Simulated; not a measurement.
The numbers below are computed, except where a source is named.
Species: Si V. Configuration: 1s1 2s2 2p6 3s1 (not the ground configuration).

Level of theory: non-relativistic Kohn-Sham, BLYP, spin-polarised, spherical densities, point nucleus; open shells are filled with parallel spins first (a radial shooting solver on a logarithmic mesh with Libxc functionals).

Energy parts (eV):
total: -5931.738
kinetic: 5923.269
electron-nucleus: -13880.135
Hartree: 2470.697
exchange-correlation: -445.568

Orbitals (lengths in bohr, moments of r in powers of bohr; <r^-3> diverges for s and p1/2):
[
 {"orbital": "1s up", "occ.": "1", "eigenvalue (eV)": "-2003.985", "<1/r>": "13.87", "<r^-3>": "-", "<r^2>": "0.01586"},
 {"orbital": "1s down", "occ.": "0", "eigenvalue (eV)": "-1934.862", "<1/r>": "13.69", "<r^-3>": "-", "<r^2>": "0.01641"},
 {"orbital": "2s up", "occ.": "1", "eigenvalue (eV)": "-222.0013", "<1/r>": "2.753", "<r^-3>": "-", "<r^2>": "0.3376"},
 {"orbital": "2s down", "occ.": "1", "eigenvalue (eV)": "-218.4032", "<1/r>": "2.736", "<r^-3>": "-", "<r^2>": "0.3443"},
 {"orbital": "2p up", "occ.": "3", "eigenvalue (eV)": "-182.4137", "<1/r>": "2.721", "<r^-3>": "62.71", "<r^2>": "0.2893"},
 {"orbital": "2p down", "occ.": "3", "eigenvalue (eV)": "-179.8897", "<1/r>": "2.685", "<r^-3>": "59.64", "<r^2>": "0.2949"},
 {"orbital": "3s up", "occ.": "1", "eigenvalue (eV)": "-58.5565", "<1/r>": "0.8578", "<r^-3>": "-", "<r^2>": "2.973"}
]

The highest occupied level is 3s up at -58.556 eV. The configuration is held as typed, so some empty levels lie below it. The spin density at the nucleus is 871.0 e/bohr^3 (1s 861.5, 2s 0.2, 3s 9.3), a Fermi contact field of 4.57e+04 T. Virial ratio -V/T = 2.00143.

Run on one thread of a shared host, so times are rough (Arm Neoverse V2): 0.07 s of CPU time, 0.07 s wall, 15 iterations on 2476 mesh points.
